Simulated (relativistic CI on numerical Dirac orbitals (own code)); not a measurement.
**Forbidden transitions in Rn52+**

Method of calculation: Dirac-Coulomb-Breit CI, KLI orbitals optimised for each configuration, model QED (radiative potential, 1s self-energy scaled to tabulated hydrogen-like ionisation energies), unscaled Slater integrals (own radial code, finite nucleus).

Configurations in the expansion (outside the closed core [Ar] 3d10): 4s²4p⁴, 4s4p⁵, 4s²4p³4d, 4p⁶, 4s²4p³4f, 4s4p⁴4d, 4s4p⁴4f, 4p⁵4d, 4s²4p²4d4f, 4s4p³4d², 4p⁵4f, 4s4p³4f², 4p⁴4d4f, 4s²4p³5s, 4p⁵5s, 4s²4p²4f5s, 4s²4p³5p, 4s4p³4d5s, 4s²4p³5d, 4s4p⁴5s, 4s²4p³5f, 4s4p⁴5p, 4s²4p³5g, 4p⁴4f5s, 4s4p⁴5d, 4s4p⁴5f, 4s²4p³6s, 4s²4p²4d², 4s²4p4d³, 4s²4p4d²4f, 4s4p²4d³, 4s4p²4d²4f, 4s²4p4d²5s, 4s²4p²4f², 4s²4p4d4f², 4s²4p4f³, 4s4p²4d4f², 4s4p²4f³, 4s²4p4f²5s, 4s²4p²5s², 4s²4p4d5s², 4s²4p4f5s², 4s4p²4d5s², 4s4p²4f5s². Double excitations out of closed p, d and f shells are left out; levels of such configurations are missing from the list, as are those of other unlisted configurations, and high levels can miss mixing partners. These lack a partner that the ground configuration has and come out too high: 4s²4p³5p, 4s²4p³5d, 4s4p⁴5s, 4s²4p³5f, 4s4p⁴5p.

```csv
λ vac (Å),Lower,Upper,Type,A (s⁻¹),gf,Branching (%)
55.004,4s²4p³4d ³F°4 [9],4s²4p³4d ¹F°3 [39],M1,3.87e+07,1.23e-04,2.6
56.286,4s²4p³4d ³D°3 [28],4s²4p³4d ³F°4 [105],M1,1.64e+07,7.01e-05,7.0
56.345,4s²4p³4d ⁵D°4 [29],4s²4p³4d ³F°4 [105],M1,6.20e+07,2.66e-04,26.4
56.548,4s²4p⁴ ³P1 [7],4s²4p⁴ ³P0 [24],M1,1.82e+08,8.74e-05,46.0
57.700,4s²4p⁴ ³P2 [1],4s²4p⁴ ¹D2 [8],E2,6.28e+06,1.57e-05,12.2
57.700,4s²4p⁴ ³P2 [1],4s²4p⁴ ¹D2 [8],M1,4.33e+07,1.08e-04,84.2
58.013,4s²4p⁴ ¹D2 [8],4s²4p⁴ ³P0 [24],E2,1.86e+07,9.40e-06,4.7
58.088,4s²4p³4d ³D°2 [3],4s²4p³4d ³G°4 [20],E2,1.75e+06,7.97e-06,9.3
58.297,4s²4p³4d ³F°4 [31],4s²4p³4d ³F°4 [105],M1,1.00e+07,4.60e-05,4.3
58.684,4s²4p³4d ³F°4 [9],4s²4p³4d ³G°5 [33],E2,3.64e+06,2.07e-05,18.9
58.684,4s²4p³4d ³F°4 [9],4s²4p³4d ³G°5 [33],M1,1.37e+07,7.81e-05,71.4
58.858,4s²4p³4d ³G°5 [33],4s²4p³4d ³F°4 [105],E2,4.96e+06,2.32e-05,2.1
58.858,4s²4p³4d ³G°5 [33],4s²4p³4d ³F°4 [105],M1,1.78e+07,8.34e-05,7.6
59.226,4s²4p⁴ ³P2 [1],4s²4p⁴ ³P1 [7],E2,4.16e+06,6.57e-06,4.2
59.226,4s²4p⁴ ³P2 [1],4s²4p⁴ ³P1 [7],M1,7.05e+07,1.11e-04,70.8
59.252,4s²4p³4d ³F°4 [9],4s²4p³4d ³F°4 [31],E2,2.47e+06,1.17e-05,12.0
59.252,4s²4p³4d ³F°4 [9],4s²4p³4d ³F°4 [31],M1,9.14e+06,4.33e-05,44.5
59.516,4s²4p³4d ³F°3 [6],4s²4p³4d ³G°4 [20],E2,3.80e+06,1.82e-05,20.2
59.516,4s²4p³4d ³F°3 [6],4s²4p³4d ³G°4 [20],M1,1.30e+07,6.24e-05,69.2
60.573,4s²4p³4d ³D°2 [10],4s²4p³4d ³F°4 [31],E2,2.26e+06,1.12e-05,11.0
60.896,4s²4p⁴ ¹S0 [2],4s²4p⁴ ¹D2 [8],E2,1.42e+06,3.96e-06,2.8
61.415,4s²4p³4d ³F°4 [9],4s²4p³4d ⁵D°4 [29],M1,5.35e+07,2.72e-04,68.4
62.598,4s²4p⁴ ¹S0 [2],4s²4p⁴ ³P1 [7],M1,2.49e+07,4.38e-05,25.0
63.091,4s²4p³4d ¹F°3 [39],4s²4p³4d ³F°4 [105],M1,7.20e+06,3.87e-05,3.1
64.265,4s²4p³4d ³D°3 [11],4s²4p³4d ³G°5 [33],E2,1.27e+06,8.65e-06,6.6
64.948,4s²4p³4d ³D°3 [11],4s²4p³4d ³F°4 [31],M1,5.70e+06,3.25e-05,27.7
67.081,4s²4p³4d ¹F°3 [44],4s²4p³4d ³F°4 [105],M1,1.81e+07,1.10e-04,7.7
67.555,4s²4p³4d ³D°3 [11],4s²4p³4d ⁵D°4 [29],M1,2.24e+07,1.38e-04,28.7
281.28,4s²4p³4d ³G°4 [20],4s²4p³4d ³G°5 [33],M1,4.83e+05,6.31e-05,2.5
301.51,4s²4p³4d ³F°3 [6],4s²4p³4d ³F°4 [9],M1,4.25e+05,5.22e-05,95.0
```

Terms are leading LS components. Brackets give the number of a level in order of energy, since labels repeat. The list gives strong lines, with weight on those to low levels, among the lowest 400 of 11239 levels, so that lines to higher ones, which can be the strongest, are missing. Levels whose partners in the same complex of configurations lie outside the list can be far off, and so can their lines. Rates are taken at the computed energies, electric ones in the length gauge.

At this charge energies of transitions that change n are usually good to better than 1 %, and those within a shell (Δn = 0) to a few per cent.

LS names give the leading component of a level, which can be under half, so a name can repeat, a term be missing and a line seem to break the LS rules.

Timing: the run behind this took 16 s of wall time on one thread of Intel Xeon 6975P-C (Granite Rapids). The host was shared, so the time is rough.
